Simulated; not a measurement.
`Cl[SiH](Cl)I` + `OC(F)(F)F` → `FC(F)(F)O[SiH](Cl)Cl` + HI  (ligand exchange at the Si–I bond)

Gas-phase electronic energies from the program, PBE0-D4/def2-TZVP geometries. CBS: MP2 limit from def2 TZ/QZ plus the TZ coupled-cluster correction, frozen cores. Functionals use def2-TZVPP. B3LYP here is the variant with VWN-RPA as its local correlation; programs differ in this. def2 core potentials past Kr. For I outer-core shells are correlated without core-valence functions, which leaves a few kJ/mol of doubt a bond. One conformer a species, not always the lowest.

```
               species  B3LYP-D4 energy (Eh)
        `Cl[SiH](Cl)I`           -1508.53738
           `OC(F)(F)F`            -413.66675
`FC(F)(F)O[SiH](Cl)Cl`           -1623.80361
                    HI            -298.40630
```

**Question.** Work out ΔE.

**Answer.** ΔE = (-1623.80361) + (-298.40630) − (-1508.53738) − (-413.66675) = -0.00578 Eh = -15.2 kJ/mol. CCSD(T)/CBS gives -9.3 kJ/mol.

Largest T1 diagnostic among the species: 0.011.

In def2-TZVPP, CCSD(T) changes the Hartree–Fock value by +5.2 kJ/mol (the triples alone add +2.1 kJ/mol) and MP2 changes it by +15.5 kJ/mol.

Wall times of runs on species here (2 to 9 atoms): PBE0-D4/def2-TZVPP single point (4 runs), 0.35 to 4.3 s each on 2 threads, plus one NVIDIA H100 GPU for one of the runs; PBE0-D4/def2-TZVP vibrational analysis (3 runs), 3.6 to 73 s each on 2 threads. The processor was AMD EPYC 7R13 (where recorded). Some hosts and some GPUs were shared, and the program was a development build.
